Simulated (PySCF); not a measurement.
Isomers of C2H8N2Si, one GFN2-xTB conformer each. Single-point energies are computed at PBE0/pcSseg-1 (PySCF, gas phase, no added dispersion term), electronic only.

**Question.** Rank them by PBE0/pcSseg-1 energy, lowest first (kJ/mol).
A. `[CH3:1]/[CH:2]=[N:3]/[SiH2:4][NH2:5]` with C2–N3–Si4–N5 124°, N3–Si4–N5–H -71° and 62°
B. `[CH2:1]1[CH2:2][NH:3][SiH2:4][NH:5]1` with N5–C1–C2–N3 38°, C1–C2–N3–Si4 -30°, C2–N3–Si4–N5 12°, N3–Si4–N5–C1 12°
C. `[CH3:1]/[CH:2]=[N:3]/[NH:4][SiH3:5]` with C2–N3–N4–Si5 0°

**Answer.** B (0.0), A (10.8), C (159.1).

As drawn, the highest has a C=N bond and an N–N linkage, which the lowest lacks. GFN2-xTB itself gives, in the same order: 0.0, 77.9, 134.9. Both levels put the same isomer lowest; measured from each level's own lowest isomer, the values differ by up to 67.1 kJ/mol (C/C=N/[SiH2]N: 77.9 against 10.8).

**Question.** Which frontier levels, dipoles and rotational constants go with these structures?

**Answer.** 
```
       SMILES  HOMO (eV, PBE0/pcSseg-1)  LUMO (eV)  dipole (D)      A, B, C (MHz)
 C1CN[SiH2]N1                     -6.43       0.78        0.69   6476, 4543, 2916
C/C=N/[SiH2]N                     -6.72      -0.40        2.16  12378, 1734, 1619
C/C=N/N[SiH3]                     -6.41       0.47        0.96  12317, 1849, 1655
```

**Question.** As an exercise, what shares would exp(−E/RT) give at 500 K from these electronic energies alone (no entropy, no degeneracies)?

**Answer.** RT = 4.157 kJ/mol: C1CN[SiH2]N1 93.0 %, C/C=N/[SiH2]N 7.0 %, C/C=N/N[SiH3] under 0.1 %.

Run times: 3 timed runs behind this (PBE0/pcSseg-1 NMR shielding; inputs of 13 atoms) took 11 to 19 s of wall time each, on one thread of Arm Neoverse N1 (where recorded). Some hosts were shared with other jobs.
